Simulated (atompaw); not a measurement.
Pseudopotential generation for antimony (Sb): PAW (atompaw), PBE, scalar-relativistic.

atompaw 4.2.0.5 was run on this input:

```
Sb 51
GGA-PBE scalarrelativistic loggrid 1500 logderivrange -11 5 401
5 5 4 0 0 0
5 1 1
0 0 0
c
c
c
c
v
c
c
v
v
c
v
2
1.75 1.50 1.25 1.35
y
-1.75
n
n
y
-3.25
n
custom polynom gramschmidtortho besselshape
bessel
1.75
1.75
1.00
1.65
1.75
1.75
PWSCFOUT
UPFDX 0.0125d0 UPFXMIN -7.d0 UPFZMESH 51.d0
END
```

Command:

```bash
atompaw < Sb.input > Sb.log
```

Output (summary file):

```
Completed calculations for Sb (AE)

 Exchange-correlation type: GGA, Perdew-Burke-Ernzerhof

 Radial integration grid is logarithmic
 r0 =   1.7079462E-04 h =   8.7105254E-03   n =      1500 rmax =   8.0000000E+01

 Scalar relativistic calculation

 AEatom converged in  24 iterations
   nz     =  51.00
   delta  =       1.039494557182E-15

 All Electron Orbital energies:
  n  l      occupancy      energy
  1  0      2.0000000E+00 -2.2288101E+03
  2  0      2.0000000E+00 -3.4031520E+02
  3  0      2.0000000E+00 -6.7814395E+01
  4  0      2.0000000E+00 -1.2294586E+01
  5  0      2.0000000E+00 -2.1621072E+00
  2  1      6.0000000E+00 -3.0565056E+02
  3  1      6.0000000E+00 -5.6515389E+01
  4  1      6.0000000E+00 -8.8359735E+00
  5  1      1.0000000E+00 -1.4759650E+00
  3  2      1.0000000E+01 -3.9277687E+01
  4  2      1.0000000E+01 -3.8115253E+00

 Total energy
   Total                    :   -12961.11678916250821

 ---
 Completed calculations for Sb (SC)

 Exchange-correlation type: GGA, Perdew-Burke-Ernzerhof

 Radial integration grid is logarithmic
 r0 =   1.7079462E-04 h =   8.7105254E-03   n =      1500 rmax =   8.0000000E+01

 Scalar relativistic calculation

 SCatom converged in   2 iterations
   nz     =  51.00
   delta  =       1.395639318545E-17

 Valence Electron Orbital energies:
  n  l      occupancy      energy
   5  0      2.0000000E+00 -2.1621072E+00
   4  1      6.0000000E+00 -8.8359735E+00
   5  1      1.0000000E+00 -1.4759650E+00
   4  2      1.0000000E+01 -3.8115253E+00

 Total energy
   Total                    :   -12961.11678915351513
   Valence                  :     -677.57265743411824

 PAW parameters:
       lmax =            2
         rc =    1.7624797112118535
        irc =         1062
   rc_shape =    1.5066909725558342
    rc_vloc =    1.2547947966977753
    rc_core =    1.3571366042975688
   Vloc: truncated form - Vps(r)=A.sin(qr)/r for r<rc
   Projector type: polynomial pseudization + Gram-Schmidt ortho.
   Bessel compensation charge shape zeroed at   1.5067E+00

 Number of basis functions     6
 No.   n  nodes  l      Energy         Cp coeff         Occ
  1    5    4    0   -0.2162107E+01  0.1000000E+01  0.2000000E+01
  2  999    5    0   -0.1750000E+01  0.1758660E-02  0.0000000E+00
  3    4    2    1   -0.8835973E+01  0.1000000E+01  0.6000000E+01
  4    5    3    1   -0.1475965E+01  0.1764253E+01  0.1000000E+01
  5    4    1    2   -0.3811525E+01  0.1000000E+01  0.1000000E+02
  6  999    2    2   -0.3250000E+01  0.1377898E-02  0.0000000E+00

 Eigenvalues of overlap operator (in the basis of projectors):
    1        2.12355569E-03
    2        5.69252530E-01
    3        3.21948660E+00
    4        6.58860577E+00
    5        9.76699285E+00
    6        3.54086993E+02

 Orbital leakage outside PAW augmentation regions
   orb  is_core?  %out_of_sphere
   1 0    T           0.00
   2 0    T           0.00
   3 0    T           0.00
   4 0    T           0.29
   5 0    F          66.75
   2 1    T           0.00
   3 1    T           0.00
   4 1    F           0.87
   5 1    F          82.02
   3 2    T           0.00
   4 2    F           5.78

 Summary of PAW energies
   Total valence energy     :   -677.57268102475609
   Smooth energy            :    163.26128896570387
   One center               :   -840.83396999045999
   Smooth kinetic           :     90.19639603951492
   Vloc energy              :     26.15981618277018
   Smooth exch-corr         :    -21.62695490137254
   One-center xc            :   -317.56580383890258
```

Note: ghost state, extra bound levels that the all-electron valence spectrum of the same l lacks: s at -178.9 eV. A true bound ghost makes a file unfit for plane-wave use.

The run took about 1.4 s on one core of a shared server CPU.
